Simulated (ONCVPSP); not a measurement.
Scattering properties, ONCV potential for gallium (Ga)

gallium (Ga), optimised norm-conserving Vanderbilt (ONCV), made with ONCVPSP 4.0.1 (PBE, fully relativistic). Core [Ne] 3s2, reference 3p6 3d10 4s2 4p1. Waves: 4s: rc 1.85 bohr, ncon 4, nbas 7, qcut 3 1/bohr, 2 projectors, debl 3.6 Ha; 3p+4p: rc 1.35 bohr, ncon 4, nbas 8, qcut 12.7 1/bohr, 3 projectors, debl 2.2 Ha; 3d: rc 1.35 bohr, ncon 4, nbas 9, qcut 10.8 1/bohr, 2 projectors, debl 1.5 Ha. Local part: polynomial inside 0.85 bohr (lpopt 5, dvloc0 2 Ha). Core correction: Teter function, fcfact 5.75, rcfact 1.15.

Open shells are filled in proportion to 2j + 1.

The phase is arctan(r·R′/R) of the radial function R(r), unwrapped; energies in Ha, scanned from -5 to 5 Ha. A pole is an energy at which the radial function vanishes at the test radius. The pseudo phase is shifted by a multiple of π to meet the all-electron one at the reference energy, and phase errors are pseudo minus all-electron; the curves can meet again beyond the range given. Levels narrower than the energy grid can be missing from the lists of poles. Where the grid stepped over a known ghost or core level, its pole and its step of π were put in at the level’s energy.

**Question.** For each channel, where are the poles, and over which energies does the pseudopotential scatter like the atom?

**Answer.**

| channel | radius (bohr) | reference energy (Ha) | poles, all-electron | poles, pseudo | unbroken range about the reference energy with phases within 0.05 rad | phase error 1 Ha above the reference energy (rad) |
| --- | --- | --- | --- | --- | --- | --- |
| s | 1.88 | -0.33 | 1.81 | -0.54, 1.81 | above -0.5 | +0.001 |
| p3/2 | 1.37 | -0.09 | -3.31 | -3.31 | the whole range | +0.000 |
| p1/2 | 1.37 | -0.10 | -3.46 | -3.46 | the whole range | +0.000 |
| d5/2 | 1.37 | -0.70 | -0.20 | -0.20 | the whole range | +0.000 |
| d3/2 | 1.37 | -0.71 | -0.22 | -0.22 | the whole range | +0.000 |

Note: ghosts flagged at negative energy: s at -14.7 eV; no localised positive-energy state flagged. A true bound ghost makes a file unfit for plane-wave use.

Phases in the s channel:

| E (Ha) | all-electron | pseudo |
| --- | --- | --- |
| -4.96 | 1.354 | 4.485 |
| -4.48 | 1.332 | 4.467 |
| -4.00 | 1.308 | 4.444 |
| -3.52 | 1.278 | 4.415 |
| -3.04 | 1.238 | 4.375 |
| -2.56 | 1.180 | 4.317 |
| -2.08 | 1.088 | 4.224 |
| -1.60 | 0.921 | 4.055 |
| -1.12 | 0.549 | 3.680 |
| -0.64 | -0.256 | 2.873 |
| -0.16 | -0.958 | -0.958 |
| 0.32 | -1.262 | -1.261 |
| 0.80 | -1.410 | -1.409 |
| 1.28 | -1.500 | -1.499 |
| 1.76 | -1.565 | -1.565 |
| 2.24 | -1.620 | -1.620 |
| 2.72 | -1.674 | -1.674 |
| 3.20 | -1.737 | -1.737 |
| 3.68 | -1.825 | -1.825 |
| 4.16 | -1.977 | -1.977 |
| 4.64 | -2.336 | -2.343 |

Time and hardware: the ONCVPSP run behind this needed 5.5 s on one thread (processor not recorded).
